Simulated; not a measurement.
A nudged elastic band was laid between two geometries of C$_{2}$H$_{6}$O$_{2}$Si (11 atoms, charge 0, multiplicity 1).

All numbers below come from an electronic-structure code, RKS PBE-D4/def2-SVP.

```
movable images  : 9
climbing image  : yes
spring          : 5.0 eV/Å²
optimiser       : quadratic models (default)
start path      : through a guess of the saddle point
force threshold : 0.05 eV/Å
iteration limit : 60
end points      : relaxed
```

Image 0:

```xyz
11
Properties=species:S:1:pos:R:3
O -1.483 1.488 1.149
Si -0.604 0.895 -0.142
C -0.254 -0.959 -0.345
C 1.223 -0.514 -0.173
O 1.091 0.920 0.056
H -1.219 1.152 2.023
H -1.140 1.684 -1.294
H -0.497 -1.413 -1.325
H -0.630 -1.623 0.458
H 1.841 -0.699 -1.078
H 1.737 -0.988 0.693
```

Image 10:

```xyz
11
Properties=species:S:1:pos:R:3
O -1.348 1.242 0.903
Si -0.621 0.732 -1.138
C -0.192 -1.097 -0.591
C 1.112 -0.504 -0.027
O 0.942 0.912 -0.302
H -0.388 1.461 1.049
H -1.794 2.110 0.834
H -0.062 -1.834 -1.409
H -0.872 -1.534 0.169
H 2.030 -0.878 -0.534
H 1.259 -0.668 1.067
```

Task: Which bonds break or form, and what moves?

Result: Bonds broken: Si2–H7. Bonds formed: O1–H7. C2H6O2Si becomes C2H4OSi + H2O.

Task: Give the energies along the band, and the barrier.

Result: It converged. The highest image is number 6 of 0 to 10, 277.2 kJ/mol above the first end and 86.5 kJ/mol above the last; the last end lies 190.6 kJ/mol above the first. Neighbouring images differ by up to 1.3 eV, so the band resolves the path poorly. A vibrational analysis at the climbing image gives one clearly imaginary mode, 1243i cm⁻¹: a first-order saddle point. The orbitals stay closed-shell, which can raise the energy where a bond breaks towards radicals; this wasn't checked here.

```
image  path coordinate (Å)  energy (kJ/mol)  Si2–H7 (Å)  O1–H7 (Å)
    0                 0.00              0.0        1.50       2.47
    1                 0.54              6.7        1.50       2.51
    2                 1.09              6.7        1.50       2.60
    3                 1.63              6.6        1.50       2.59
    4                 2.17             29.9        1.50       2.40
    5                 2.71            150.3        1.50       1.90
    6                 3.26            277.2        1.63       1.33
    7                 3.70            217.7        2.02       1.01
    8                 4.14            198.1        2.44       0.98
    9                 4.59            192.5        2.62       0.98
   10                 5.03            190.6        2.68       0.98
```

Task: What is the geometry of the highest image?

Result: 
```xyz
11
Properties=species:S:1:pos:R:3:forces:R:3
O -1.513 1.201 1.076 0.00 0.00 0.00
Si -0.588 0.817 -0.596 -0.01 0.01 0.00
C -0.179 -1.056 -0.547 0.01 0.00 0.00
C 1.227 -0.559 -0.125 -0.02 0.00 0.00
O 1.081 0.886 -0.180 0.00 0.00 0.00
H -0.897 1.737 1.626 0.00 0.00 0.00
H -1.668 1.904 -0.041 0.01 -0.01 0.00
H -0.209 -1.604 -1.508 0.00 0.00 0.00
H -0.737 -1.626 0.222 0.00 0.00 0.00
H 2.039 -0.883 -0.811 0.01 0.00 0.00
H 1.508 -0.874 0.905 0.00 0.00 0.00
```

The band took 15 iterations and about 9 core-minutes.

Time of the run: 4.6 min on 2 threads of Arm Neoverse V1, on a shared host, peak memory 0.14 GiB.
